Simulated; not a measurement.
Values are calculated unless marked as measured or tabulated.
Fr3.5+, 83.5 electrons, occupied as [Xe] 4f14 5d10 6p(up 2.5, down 2.5) 6s(up 0.5, down 0) (fractional occupations, a model configuration).

Level of theory: scalar-relativistic Kohn-Sham, SCAN, spin-polarised, spherical densities, finite nucleus; meta-GGA in the generalised Kohn-Sham scheme; Fermi nuclear charge, rms radius 5.6951 fm (a radial shooting solver on a logarithmic mesh with Libxc functionals).

Energy parts (eV):
part                       energy
total                  -659827.95
kinetic                 759053.53
electron-nucleus      -1653788.66
Hartree                 246557.54
exchange-correlation    -11650.35

Orbitals (lengths in bohr, moments of r in powers of bohr):
orbital  occ.  eigenvalue (eV)      <r^2>   <1/r>
1s up       1        -101461.4  0.0003057   111.3
1s down     1        -101461.3  0.0003057   111.3
2s up       1        -18625.69   0.004596   26.23
2s down     1        -18625.67   0.004596   26.23
2p up       3        -15751.89   0.004005   22.51
2p down     3        -15751.87   0.004005   22.51
3s up       1        -4637.403    0.02944   9.710
3s down     1        -4637.387    0.02944   9.710
3p up       3        -3823.534    0.03100   8.644
3p down     3        -3823.515    0.03100   8.644
3d up       5        -3053.004    0.02578   8.060
3d down     5        -3052.979    0.02578   8.060
4s up       1        -1157.765     0.1381   4.206
4s down     1        -1157.747     0.1381   4.206
4p up       3        -890.2426     0.1593   3.751
4p down     3        -890.2252     0.1593   3.751
4d up       5        -598.7921     0.1763   3.382
4d down     5        -598.7605     0.1763   3.382
4f up       7        -283.6537     0.1863   3.019
4f down     7        -283.6029     0.1863   3.019
5s up       1        -262.0640     0.6303   1.833
5s down     1        -262.1358     0.6306   1.832
5p up       3        -183.1503     0.8042   1.588
5p down     3        -183.2199     0.8038   1.588
5d up       5         -95.0069      1.198   1.282
5d down     5         -94.9103      1.193   1.284
6s up     0.5         -62.6829      3.186  0.7698
6p up     2.5         -43.7792      4.511  0.6366
6p down   2.5         -43.1547      4.565  0.6329

The highest occupied level is 6p down at -43.155 eV. Summed over all electrons, <r^2> = 48.46 bohr^2, which gives a Langevin (diamagnetic) susceptibility term of -38.4 x 10^-6 cm^3/mol. Spin moment in Bohr magnetons: 0.5. The density falls to 0.001 e/bohr^3 at r = 3.72 bohr. The spin density at the nucleus is 380.8 e/bohr^3 (1s 1.0, 2s 0.3, 3s 0.9, 4s 1.3, 5s 4.3, 6s 372.9). The electron density at the nucleus is 4.456e+06 e/bohr^3 (large components only).

Empty levels of this run are not shown, since the potential may be unsettled where no density lies.

The run behind this took 0.45 s of wall time on one thread of Arm Neoverse N1. The host was shared with other jobs.
